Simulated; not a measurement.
Program: an electronic-structure code.

Input file:

```yaml
crystal:
  periodic: [false, false, false]
  atoms:
    - { symbol: Hf, position_ang: [-0.135237, 0.130728, 0.160063] }
    - { symbol: O, position_ang: [-1.006141, 0.051831, 1.898026] }
    - { symbol: Si, position_ang: [-1.717009, -0.046521, 3.421214] }
    - { symbol: H, position_ang: [-2.992081, -0.836693, 3.327364] }
    - { symbol: H, position_ang: [-0.769991, -0.731674, 4.366968] }
    - { symbol: H, position_ang: [-2.015777, 1.337496, 3.923727] }
    - { symbol: F, position_ang: [1.665202, 0.808644, 0.276446] }
    - { symbol: F, position_ang: [-1.116446, 1.425219, -0.862242] }
    - { symbol: F, position_ang: [-0.280988, -1.526006, -0.825287] }
    - { symbol: Si, position_ang: [1.920496, -2.84148, 1.073388] }
    - { symbol: H, position_ang: [0.983566, -3.99073, 0.859232] }
    - { symbol: H, position_ang: [2.615037, -2.46271, -0.199942] }
    - { symbol: H, position_ang: [2.924165, -3.163232, 2.140821] }
    - { symbol: H, position_ang: [0.014763, 0.230728, 0.160063] }
basis:
  gaussian: { orbitals: def2-SVP }
hamiltonian:
  xc: pbe
neb:
  order_check: false
  images: 9
  f_tol: 0.05
  max_iterations: 8
  final_atoms:
    - { symbol: Hf, position_ang: [0.30151792, -0.24921313, 0.0565126] }
    - { symbol: O, position_ang: [0.08750967, -0.29722188, 2.37532169] }
    - { symbol: Si, position_ang: [-1.41663779, -0.17229266, 3.25758936] }
    - { symbol: H, position_ang: [-2.30663645, -1.31761376, 2.90417393] }
    - { symbol: H, position_ang: [-0.99269932, -0.25934592, 4.69441485] }
    - { symbol: H, position_ang: [-2.02317203, 1.15794972, 2.96321542] }
    - { symbol: F, position_ang: [1.58731485, 1.15372339, 0.33792218] }
    - { symbol: F, position_ang: [-1.60528686, -0.07198362, 0.42535591] }
    - { symbol: F, position_ang: [0.27544948, -0.49545688, -1.84430946] }
    - { symbol: Si, position_ang: [1.44292836, -2.70304576, 0.63153083] }
    - { symbol: H, position_ang: [0.37410219, -3.76141194, 0.81997105] }
    - { symbol: H, position_ang: [2.4338584, -3.25728752, -0.36415252] }
    - { symbol: H, position_ang: [2.17192543, -2.66018506, 1.96763872] }
    - { symbol: H, position_ang: [0.85932215, -0.57401697, 2.90851844] }
  initial_path: idpp
```

Launched with:

```bash
$ dft run input.yaml --threads 4 --pin off --max-ram 5120MiB --backend cpu --events-out ev --progress --plain --runs-dir out
```

Task: Is this a sound run?

Result: The last atom was typed 0.18 Å from the first. The program accepted the input, but its numbers aren't properties of this system. The calculation hadn't finished when its time ran out.

```
WARN: NEB end point (image 0): max|allowed force component| = 4.433e3 eV/Å (the criterion of neb.relax_end_points is 1.000e-2). That is over neb.f_tol: it is no minimum, so the barrier can be far off. Relax it first
NEB end point (image 10): max|allowed force component| = 2.945e-2 eV/Å (the criterion of neb.relax_end_points is 1.000e-2)
NEB iter   1: max|band force component| = 5.578e2 eV/Å  barrier→ = 0.0000 eV  barrier← = 734.2049 eV  Δτ_max = 0.2000 Å  (895 SCF iters)
NEB iter   2: max|band force component| = 4.893e2 eV/Å  barrier→ = 0.0000 eV  barrier← = 734.2049 eV  Δτ_max = 0.2000 Å  (558 SCF iters)
Error: SIGTERM received: run cancelled behind 469 evaluations of the mean field
```

Timing: the PBE/def2-SVP path search behind this (14 atoms in its input) was stopped at its time limit after 90 s of wall time on 4 threads of Arm Neoverse V2, with a peak memory of 0.27 GiB. The host was shared, so the time is rough. The program was a development build.
